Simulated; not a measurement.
`C[O][GeH]([OH])[OH]` + `C[NH][SnH2][OH]` → `C[N](C)[SnH2][OH]` + `[OH][GeH]([OH])[OH]`  (substitution at a C–O bond)

Calculated with an electronic-structure code (gas phase, PBE0-D4/def2-TZVP geometries, no zero-point term in ΔE). CCSD(T)/CBS is the MP2 limit (def2-TZVPP, def2-QZVPP) plus CCSD(T) − MP2 in def2-TZVPP, frozen cores. DFT in def2-TZVPP. B3LYP here is the variant with VWN-RPA as its local correlation; programs differ in this. Elements past krypton have def2 core potentials. For Ge, Sn outer-core shells are correlated without core-valence functions, which leaves a few kJ/mol of doubt a bond. Scalar relativity is left out up to krypton. Each species was taken in one conformer, which may not be the lowest.

CCSD(T)/CBS gives -29.3 kJ/mol.

Task: Another level gave -27.0 kJ/mol. Which?
A. CCSD(T)/def2-TZVPP
B. B3LYP/def2-TZVPP
C. HF/def2-TZVPP
D. MP2/def2-TZVPP

Result: A. CCSD(T)/def2-TZVPP -27.0, B3LYP -18.9, MP2/def2-TZVPP -32.2, HF/def2-TZVPP -14.1 kJ/mol.

Largest T1 diagnostic among the species: 0.013.

In def2-TZVPP, CCSD(T) changes the Hartree–Fock value by −13.0 kJ/mol (the triples alone add −1.5 kJ/mol) and MP2 changes it by −18.1 kJ/mol. The D4 term adds −4.4 kJ/mol with B3LYP and −2.3 kJ/mol with PBE0; it sums over pairs of atoms, weighted by their polarisabilities, and B3LYP, whose exchange is more repulsive, gets the larger term.

CCSD(T)/CBS has its own doubt, a few kJ/mol and more with outer-core shells, so smaller differences from it don't rank the levels.

Wall-clock times of runs on species here (8 to 14 atoms): PBE0-D4/def2-TZVPP single point (4 runs), 1.8 to 3.7 s each on 2 to 4 threads, plus one NVIDIA H100 GPU for one of the runs; PBE0-D4/def2-TZVP vibrational analysis (2 runs), 1.7 to 3.4 min each on 2 to 4 threads. They ran on AMD EPYC 7R13 or Arm Neoverse V1 (where recorded). Some hosts and some GPUs were shared, and the program was a development build.
